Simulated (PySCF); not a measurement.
## SiGe2H8NClO

The system: SiGe2H8NClO, a small molecule; neutral, singlet. The structure, one conformer, was relaxed in the gas phase by PBE0-D3(BJ)/def2-SVP. No frequency run checks that it is a minimum.

SMILES: Cl[SiH2]O[N]([GeH3])[GeH3]

Coordinates in Å:
```
Ge1    -0.013    1.941    0.521
N2      0.030    0.222   -0.203
Ge3     1.084   -0.183   -1.692
O4      0.357   -0.705    0.860
Si5    -1.019   -1.604    1.199
Cl6    -1.511   -2.841   -0.379
H7     -0.400    2.873   -0.638
H8     -1.083    1.923    1.624
H9      1.354    2.333    1.117
H10     0.703    0.875   -2.741
H11     2.582   -0.084   -1.335
H12     0.729   -1.603   -2.143
H13    -0.642   -2.444    2.363
H14    -2.178   -0.717    1.461
```

Shieldings: GIAO PBE0/pcSseg-1. Shifts are against computed references at the same level: H TMS (σ 31.27 ppm), Si TMS (σ 352.0 ppm). Core levels by delta-SCF with SCAN, pcX-2 on the ionised atom and pcseg-1 elsewhere, spin-free X2C (2p3/2 is the spin-free 2p value less a third of a first-order spin-orbit splitting); from the vacuum level, for chosen atoms.

Q: Give the NMR and core-level values of the distinct atoms.

A: 
| atoms | bonded to | σ (ppm) | δ (ppm) | core level (eV) |
| --- | --- | --- | --- | --- |
| Ge1 | 1 N + 3 H | 1457.5 | - | - |
| N2 | 2 Ge + 1 O | 125.5 | - | 1s 405.11 |
| Ge3 | 1 N + 3 H | 1453.1 | - | - |
| O4 | 1 N + 1 Si | 216.5 | - | 1s 538.40 |
| Si5 | 1 Cl + 1 O + 2 H | 359.4 | -7.4 | 2p3/2 108.13 |
| Cl6 | 1 Si | 913.9 | - | 2p3/2 205.90 |
| H7 H8 H9 | 1 Ge | 26.51 | 4.76 | - |
| H10 H11 H12 | 1 Ge | 26.37 | 4.90 | - |
| H13 | 1 Si | 26.13 | 5.14 | - |
| H14 | 1 Si | 25.95 | 5.31 | - |

Values are those of this one static structure, with the three H of a rotating XH3 group averaged; atoms that internal rotation interchanges would show their mean in an NMR spectrum.

Q: By CAM-B3LYP/def2-SVPD (TDDFT singlets, Tamm-Dancoff triplets, ionisation by delta-SCF), where does absorption start, and what does vertical ionisation take?

A: The lowest singlet lies at 5.87 eV (f 0.010), the strongest of the first 6 at 6.54 eV (f 0.038), the lowest triplet at 5.19 eV; vertical ionisation takes 8.90 eV.

Shieldings and excitations lack spin-orbit coupling, which matters at and next to atoms heavier than Zn.

Timing: 3 timed runs behind this (inputs of 14 atoms) took 43 s to 2.6 min of wall time each, on one thread of Arm Neoverse V1. Among them: PBE0/pcSseg-1 NMR shielding, 43 s; TDDFT CAM-B3LYP/def2-SVPD, 2.6 min. Each time covers all that its run computed. The hosts were shared with other jobs.
